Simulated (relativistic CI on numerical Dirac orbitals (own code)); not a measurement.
# Forbidden lines of Cn106+

Method of calculation: Dirac-Coulomb-Breit CI, KLI orbitals optimised for each configuration, a model potential for QED, unscaled Slater integrals (own radial code, finite nucleus).

CI space (outside the closed core 1s2): 2s²2p², 2s2p³, 2p⁴, 2s²2p3s, 2s²2p3p, 2s²2p3d, 2p³3s, 2s2p²3s, 2p³3p, 2p³3d, 2s²2p4s, 2s2p²3p, 2s²2p4p, 2s²3s², 2s²2p4d, 2s²2p4f. Levels of other configurations are missing.

```tsv
λ vac (Å)	Lower	Upper	Type	A (s⁻¹)	E lower (eV)	E upper (eV)
0.2917	2s²2p² ³P0 [1]	2s²2p4f ³F2 [61]	E2	6.34e+13	0.0	42498.3
0.2941	2s²2p² ³P0 [1]	2s²2p4p ³D2 [45]	E2	9.01e+12	0.0	42152.9
0.3644	2s²2p² ³P0 [1]	2s²2p3p ³P1 [25]	M1	4.91e+12	0.0	34021.8
0.3645	2s²2p² ³P0 [1]	2s²2p3p ³D2 [24]	E2	1.71e+13	0.0	34018.1
0.3949	2s²2p² ³P1 [2]	2s²2p4f ³D3 [68]	E2	6.92e+13	11228.9	42628.1
0.3950	2s²2p² ¹D2 [3]	2s²2p4f ³G4 [67]	E2	8.05e+13	11237.6	42627.7
0.5440	2s²2p² ³P1 [2]	2s²2p3p ³P1 [25]	E2	9.24e+12	11228.9	34021.8
0.5440	2s²2p² ³P1 [2]	2s²2p3p ³D2 [24]	E2	5.55e+12	11228.9	34018.1
0.5442	2s²2p² ¹D2 [3]	2s²2p3p ³P1 [25]	E2	9.21e+12	11237.6	34021.8
0.5443	2s²2p² ¹D2 [3]	2s²2p3p ³D2 [24]	E2	1.28e+13	11237.6	34018.1
0.5446	2s2p³ ³P°2 [4]	2s2p²3p ³P°2 [29]	E2	1.31e+13	11784.8	34550.6
0.5486	2s2p³ ¹P°1 [5]	2s2p²3p ³P°2 [29]	E2	5.48e+12	11952.5	34550.6
0.6343	2s²2p² ³P1 [2]	2s²2p3p ³P0 [19]	M1	5.11e+12	11228.9	30774.9
0.6346	2s²2p² ¹D2 [3]	2s²2p3p ³P0 [19]	E2	2.83e+13	11237.6	30774.9
0.6355	2s²2p² ³P2 [6]	2s²2p3p ³P1 [43]	M1	3.84e+12	22602.6	42111.6
0.6355	2s²2p² ³P2 [6]	2s²2p3p ³P1 [43]	E2	1.24e+13	22602.6	42111.6
0.6357	2s²2p² ³P2 [6]	2s²2p3p ³D2 [42]	E2	1.61e+13	22602.6	42105.7
0.6382	2s2p³ ³P°2 [4]	2s2p²3p ³P°0 [23]	E2	2.87e+13	11784.8	31211.2
0.6385	2s²2p² ³P1 [2]	2s²2p3p ³D1 [18]	M1	8.87e+11	11228.9	30647.6
0.6385	2s²2p² ³P1 [2]	2s²2p3p ³D1 [18]	E2	1.42e+13	11228.9	30647.6
0.6388	2s²2p² ¹D2 [3]	2s²2p3p ³D1 [18]	M1	4.41e+12	11237.6	30647.6
0.6388	2s²2p² ¹D2 [3]	2s²2p3p ³D1 [18]	E2	1.42e+13	11237.6	30647.6
0.6397	2s²2p² ¹S0 [7]	2s²2p3p ³D2 [42]	E2	4.50e+12	22723.6	42105.7
0.6438	2s2p³ ¹P°1 [5]	2s2p²3p ³P°0 [23]	M1	5.21e+12	11952.5	31211.2
1.0786	2s²2p² ³P1 [2]	2s²2p² ¹S0 [7]	M1	1.11e+13	11228.9	22723.6
1.0821	2s²2p3p ³D1 [18]	2s²2p3p ³D2 [42]	M1	5.22e+12	30647.6	42105.7
1.0901	2s²2p² ³P1 [2]	2s²2p² ³P2 [6]	M1	5.40e+12	11228.9	22602.6
1.0909	2s²2p² ¹D2 [3]	2s²2p² ³P2 [6]	M1	5.45e+12	11237.6	22602.6
1.1042	2s²2p² ³P0 [1]	2s²2p² ³P1 [2]	M1	7.07e+12	0.0	11228.9
1.1055	2s2p³ ³P°2 [4]	2s2p³ ⁵S°2 [8]	M1	8.22e+12	11784.8	23000.5
```

Terms are leading LS components. Brackets give the number of a level in order of energy, since labels repeat. The list gives strong lines, with weight on those to low levels, among the lowest 73 of 219 levels, so that lines to higher ones, which can be the strongest, are missing. Levels whose partners in the same complex of configurations lie outside the list can be far off, and so can their lines. Rates are taken at the computed energies, electric ones in the length gauge.

At this charge energies of transitions that change n are usually good to better than 1 %, and those within a shell (Δn = 0) to a few per cent.

LS names give the leading component of a level, which can be under half, so a name can repeat, a term be missing and a line seem to break the LS rules.

The run behind this took 1.3 s of wall time on one thread (processor not recorded).
